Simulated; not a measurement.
Task: Coulomb parameter of the 4d shell of the technetium ion Tc+ in the model configuration [Kr] 4d4 5s1 5p1, as a second difference U = [E(n + 0.25) + E(n - 0.25) - 2 E(n)] / (0.25)^2 with all orbitals relaxed. "Bare": the charge of the atom changes with n. "Screened": the 5p shell takes up the change at fixed total charge, which measures U(4d,4d) + U(5p,5p) - 2 U(4d,5p). Method: scalar-relativistic Kohn-Sham, PBEsol, spin-unpolarised, spherical densities, finite nucleus; Fermi nuclear charge, rms radius 4.4112 fm; computed with a radial shooting solver on a logarithmic mesh with Libxc functionals. Estimate both.

Result: U(bare) = 11.112 eV, U(screened by 5p) = 2.619 eV, against the Slater integral F0(4d,4d) = 15.597 eV with frozen orbitals.

Cost: 5 timed runs behind this needed 0.08 to 0.09 s of wall time each (median 0.08 s), on one thread (processor not recorded).
